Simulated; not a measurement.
Os2+, 74 electrons, occupied as [Xe] 4f14 5d6. All-electron calculation, Dirac Kohn-Sham, LDA (Slater exchange, Perdew-Wang correlation), spin-unpolarised, spherical densities, point nucleus; open shells fill j = l - 1/2 first. Program: a radial shooting solver on a logarithmic mesh with Libxc functionals.

Unscreened Slater integrals over Kohn-Sham orbitals (hartree). Large and small components are both included.

integral            value
F0(5d5/2,5d5/2)   0.52393
F2(5d5/2,5d5/2)   0.26947
F4(5d5/2,5d5/2)   0.17704
F0(5d5/2,5d3/2)   0.53253
F2(5d5/2,5d3/2)   0.27376
G2(5d5/2,5d3/2)   0.27346
G4(5d5/2,5d3/2)   0.17975
F0(5d5/2,5p3/2)   0.60623
F2(5d5/2,5p3/2)   0.29362
G1(5d5/2,5p3/2)   0.35029
G3(5d5/2,5p3/2)   0.21542
F0(5d5/2,4f7/2)   0.68331
F2(5d5/2,4f7/2)   0.15202
F4(5d5/2,4f7/2)  0.070021
G1(5d5/2,4f7/2)  0.052752
G3(5d5/2,4f7/2)  0.047726
G5(5d5/2,4f7/2)  0.037648
F0(5d3/2,5d3/2)   0.54162
F2(5d3/2,5d3/2)   0.27873
F0(5d3/2,5p3/2)   0.62022
F2(5d3/2,5p3/2)   0.30526
G1(5d3/2,5p3/2)   0.37068
G3(5d3/2,5p3/2)   0.22798
F0(5d3/2,4f7/2)   0.70422
F2(5d3/2,4f7/2)   0.16231
G3(5d3/2,4f7/2)  0.052260
G5(5d3/2,4f7/2)  0.041095
F0(5p3/2,5p3/2)   0.75011
F2(5p3/2,5p3/2)   0.40326
F0(5p3/2,4f7/2)   0.92518
F2(5p3/2,4f7/2)   0.28569
G2(5p3/2,4f7/2)   0.11515
G4(5p3/2,4f7/2)  0.095351
F0(4f7/2,4f7/2)    1.6389
F2(4f7/2,4f7/2)   0.80114
F4(4f7/2,4f7/2)   0.50731
F6(4f7/2,4f7/2)   0.36634

Timing: the run behind this took 0.25 s of wall time on one thread (processor not recorded).
